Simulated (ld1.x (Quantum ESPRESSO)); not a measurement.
Configuration tests for rhodium (TM)

Rh, norm-conserving Troullier–Martins (Kleinman–Bylander form), made with ld1.x (Quantum ESPRESSO) 7.5 (PBEsol, scalar-relativistic). Core [Ar] 3d10 4s2, reference 4p6 4d8 5s1 5p0. Waves: 4p (bound): rc 1.60 bohr; 4d (bound): rc 1.60 bohr; 5s (bound): rc 2.25 bohr. Local part: the s channel. Core correction: Bessel-smoothed model core inside 1.05 bohr.

Energies are relative to the spin-unpolarised reference configuration 4p6 4d8 5s1 5p0; without spin polarisation the order of configurations can differ from experiment.

```json
{"valence configuration": "4p6 4d8 5s0 5p0", "charge": "+1", "ΔE all-electron (eV)": "7.462", "error AE − PS (meV)": "-13"}
{"valence configuration": "4p6 4d7 5s0 5p0", "charge": "+2", "ΔE all-electron (eV)": "26.971", "error AE − PS (meV)": "-76"}
{"valence configuration": "4p6 4d6 5s0 5p0", "charge": "+3", "ΔE all-electron (eV)": "59.464", "error AE − PS (meV)": "-365"}
{"valence configuration": "4p5 4d8 5s1 5p0", "charge": "+1", "ΔE all-electron (eV)": "56.595", "error AE − PS (meV)": "-314"}
{"valence configuration": "4p6 4d8 5s0 5p1", "charge": "0", "ΔE all-electron (eV)": "3.665", "error AE − PS (meV)": "-443"}
{"valence configuration": "4p6 4d7 5s1 5p0", "charge": "+1", "ΔE all-electron (eV)": "11.142", "error AE − PS (meV)": "-64"}
{"valence configuration": "4p6 4d7 5s1 5p1", "charge": "0", "ΔE all-electron (eV)": "6.648", "error AE − PS (meV)": "-710"}
```

Levels in the configuration 4p6 4d8 5s0 5p0:

```json
{"level": "4p", "all-electron (eV)": "-58.094", "pseudo (eV)": "-58.023"}
{"level": "4d", "all-electron (eV)": "-13.587", "pseudo (eV)": "-13.569"}
```

These tests converged, but a pseudo level misses the all-electron one widely, so the file describes the atom poorly there or has found another state: 4p6 4d6 5s0 5p0: empty 5p by 2.5 eV.

Time and hardware: the run behind this took 1.6 s of wall time on one thread (processor not recorded).
